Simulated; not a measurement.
Values are calculated unless marked as measured or tabulated.
Am, 95 electrons, occupied as [Rn] 5f7 7s1 6d1 (not the ground configuration).

Code: a radial shooting solver on a logarithmic mesh with Libxc functionals. Model: Dirac Kohn-Sham, B86b exchange with PBE correlation, spin-unpolarised, spherical densities, finite nucleus; open shells fill j = l - 1/2 first; Fermi nuclear charge, rms radius 5.9048 fm.

Energy parts (eV):
part                       energy
total                  -829891.18
kinetic                1033018.50
electron-nucleus      -2157443.72
Hartree                 308414.52
exchange-correlation    -13880.48

Orbitals (lengths in bohr, moments of r in powers of bohr; <r^-3> diverges for s and p1/2):
\begin{tabular}{lrrrrrr}
orbital & occ. & eigenvalue (eV) & <r^4> & <r> & <1/r> & <r^-3> \\ \hline
1s1/2 & 2 & -125085.0 & 1.652e-07 & 0.01302 & 129.8 & - \\
2s1/2 & 2 & -23648.68 & 0.00002204 & 0.05379 & 33.07 & - \\
2p1/2 & 2 & -22857.92 & 0.00001244 & 0.04333 & 33.08 & - \\
2p3/2 & 4 & -18363.16 & 0.00002483 & 0.05397 & 23.65 & 39740 \\
3s1/2 & 2 & -6029.438 & 0.0007822 & 0.1402 & 11.99 & - \\
3p1/2 & 2 & -5662.545 & 0.0006579 & 0.1314 & 11.91 & - \\
3p3/2 & 4 & -4618.200 & 0.001087 & 0.1505 & 9.417 & 9996 \\
3d3/2 & 4 & -4032.810 & 0.0006823 & 0.1295 & 9.321 & 1785 \\
3d5/2 & 6 & -3824.764 & 0.0007863 & 0.1351 & 8.834 & 1347 \\
4s1/2 & 2 & -1562.972 & 0.01561 & 0.3039 & 5.146 & - \\
4p1/2 & 2 & -1394.639 & 0.01573 & 0.3015 & 5.040 & - \\
4p3/2 & 4 & -1117.985 & 0.02472 & 0.3387 & 4.184 & 2685 \\
4d3/2 & 4 & -849.0986 & 0.02544 & 0.3341 & 4.007 & 452.9 \\
4d5/2 & 6 & -798.7460 & 0.02877 & 0.3451 & 3.836 & 332.3 \\
4f5/2 & 6 & -444.8798 & 0.02900 & 0.3313 & 3.581 & 83.71 \\
4f7/2 & 8 & -431.3974 & 0.03076 & 0.3367 & 3.517 & 78.01 \\
5s1/2 & 2 & -349.5051 & 0.2709 & 0.6272 & 2.306 & - \\
5p1/2 & 2 & -282.3414 & 0.3202 & 0.6496 & 2.195 & - \\
5p3/2 & 4 & -214.4103 & 0.5088 & 0.7293 & 1.873 & 656.1 \\
5d3/2 & 4 & -115.6231 & 0.8363 & 0.8094 & 1.652 & 92.76 \\
5d5/2 & 6 & -105.5101 & 0.9613 & 0.8374 & 1.586 & 66.93 \\
5f5/2 & 6 & -2.1855 & 18.64 & 1.364 & 1.014 & 7.497 \\
5f7/2 & 1 & -1.0572 & 32.23 & 1.448 & 0.9728 & 6.626 \\
6s1/2 & 2 & -49.5023 & 6.824 & 1.393 & 0.9606 & - \\
6p1/2 & 2 & -30.1149 & 11.51 & 1.564 & 0.8458 & - \\
6p3/2 & 4 & -19.6580 & 22.58 & 1.835 & 0.7033 & 94.00 \\
6d3/2 & 1 & -1.1386 & 805.2 & 3.770 & 0.3607 & 3.586 \\
6d5/2 & 0 & -0.7879 & 1427 & 4.279 & 0.3210 & 2.109 \\
7s1/2 & 1 & -3.6671 & 634.7 & 4.172 & 0.3002 & - \\
\end{tabular}

The highest occupied level is 5f7/2 at -1.057 eV. The electron density at the nucleus is 7.885e+06 e/bohr^3. Summed over all electrons, <r^2> = 97.00 bohr^2, which gives a Langevin (diamagnetic) susceptibility term of -76.8 x 10^-6 cm^3/mol.

The run behind this needed 0.34 s (wall time) on one thread (processor not recorded).
